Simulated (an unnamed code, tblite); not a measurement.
Species of one formula, C6H8CuO10²⁻ (doublet), each relaxed with PBE-D4/def2-SVP in the unnamed code.

The xTB rows come from tblite. Correlated methods freeze 25 core orbitals. Single mean-field runs in def2-TZVP are fitted with def2-universal-jkfit. A multiply charged anion in the gas phase is held together partly by the finite basis.

Run but left out: HF/STO-3G (A: ⟨S²⟩ 2.35, where a pure state has 0.75).

A: At PBE-D4/def2-SVP, PBE-D4/def2-TZVP, r2SCAN-D4/def2-TZVP the highest occupied level of the charge -2 doublet lies above zero (up to 2.20 eV). It is a level of α spin, whose loss leaves a singlet; that state wasn't run at this geometry and level. The electron is either unbound and held by the finite basis, or the level is raised by self-interaction error. B: At PBE-D4/def2-SVP, PBE-D4/def2-TZVP, r2SCAN-D4/def2-TZVP the highest occupied level of the charge -2 doublet lies above zero (up to 2.03 eV). It is a level of α spin, whose loss leaves a singlet; that state wasn't run at this geometry and level. The electron is either unbound and held by the finite basis, or the level is raised by self-interaction error.

Other spin states weren't relaxed.

A: C6H8CuO10²⁻ (relaxed from a model of cis-[Cu(MeOH)2(ox)2]2-, whose bonding it doesn't keep)

| atom | x (Å) | y (Å) | z (Å) |
| --- | --- | --- | --- |
| C1 | 2.504 | 0.999 | 1.917 |
| C2 | -2.839 | -0.511 | 0.827 |
| C3 | 1.874 | -2.182 | -0.828 |
| C4 | 1.258 | -2.424 | -2.257 |
| C5 | -1.160 | 2.178 | -0.305 |
| C6 | -1.714 | 1.947 | -1.761 |
| Cu7 | -0.012 | -0.184 | -1.250 |
| O8 | 2.323 | -0.354 | 2.222 |
| O9 | -1.770 | -0.484 | 1.727 |
| O10 | 1.354 | -1.156 | -0.195 |
| O11 | 2.761 | -2.908 | -0.378 |
| O12 | 1.653 | -3.368 | -2.951 |
| O13 | 0.341 | -1.569 | -2.602 |
| O14 | -0.367 | 1.217 | 0.122 |
| O15 | -1.474 | 3.169 | 0.353 |
| O16 | -2.471 | 2.778 | -2.275 |
| O17 | -1.316 | 0.842 | -2.321 |
| H18 | 1.972 | -0.773 | 1.384 |
| H19 | 2.701 | 1.561 | 2.863 |
| H20 | 1.616 | 1.468 | 1.429 |
| H21 | 3.389 | 1.204 | 1.248 |
| H22 | -1.107 | 0.147 | 1.338 |
| H23 | -3.463 | 0.426 | 0.829 |
| H24 | -3.521 | -1.351 | 1.101 |
| H25 | -2.534 | -0.670 | -0.239 |

B: C₆H₈CuO₁₀²⁻ (relaxed from a model of trans-[Cu(MeOH)2(ox)2]2-, whose bonding it doesn't keep)

```xyz
25

C    -3.983    1.406    0.512
C     3.956   -1.464   -0.540
C    -0.212   -2.185   -1.986
C    -1.691   -1.716   -1.719
C     0.092    1.851    1.826
C     1.568    1.558    1.374
Cu   -0.066   -0.135   -0.136
O    -3.458    1.575    1.800
O     4.190   -0.091   -0.381
O     0.687   -1.512   -1.321
O     0.030   -3.110   -2.766
O    -2.640   -2.240   -2.309
O    -1.794   -0.756   -0.840
O    -0.812    1.131    1.208
O    -0.147    2.690    2.695
O     2.513    2.170    1.873
O     1.674    0.639    0.446
H    -2.471    1.461    1.703
H    -5.069    1.147    0.587
H    -3.482    0.597   -0.070
H    -3.937    2.338   -0.125
H     3.329    0.289   -0.049
H     4.719   -1.889   -1.239
H     2.948   -1.697   -0.958
H     4.056   -2.058    0.415
```

Task: Estimate which lies lowest at each level, and how far above it the others are (eV).

Result: 
```
              level     A     B
           GFN1-xTB  0.24  0.00
           GFN2-xTB  0.14  0.00
        HF/def2-SVP  0.25  0.00
    PBE-D4/def2-SVP  0.16  0.00
   PBE-D4/def2-TZVP  0.17  0.00
r2SCAN-D4/def2-TZVP  0.13  0.00
   PBE0-D4/def2-SVP  0.16  0.00
  PBE0-D4/def2-TZVP  0.17  0.00
   B2PLYP/def2-TZVP  0.21  0.00
   RPA@PBE/def2-SVP  0.17  0.00
       MP2/def2-SVP  0.17  0.00
```
Point groups (tolerance 0.1 Å): A not assigned, B not assigned. A and B have the same bonds, so they are conformers or stereoisomers.

Time and hardware: 20 timed runs behind this (inputs of 25 atoms), on 1 to 2 threads of AMD EPYC 7R13, plus one NVIDIA H100 GPU for 16 of the runs. Of these: PBE0-D4/def2-SVP single point in the unnamed code (2 runs), 15 s each on one NVIDIA H100 GPU, with 2 threads; PBE-D4/def2-SVP single point in the unnamed code (2 runs), 16 to 19 s each on one NVIDIA H100 GPU, with 2 threads; PBE0-D4/def2-TZVP single point in the unnamed code (2 runs), 17 to 19 s each on one NVIDIA H100 GPU, with 2 threads; PBE-D4/def2-TZVP single point in the unnamed code (2 runs), 18 to 22 s each on one NVIDIA H100 GPU, with 2 threads; r2SCAN-D4/def2-TZVP single point in the unnamed code (2 runs), 18 to 25 s each on one NVIDIA H100 GPU, with 2 threads. The times give a sense of scale, and aren't a controlled comparison. The hosts and some GPUs were shared with other jobs. The unnamed code was a development build.
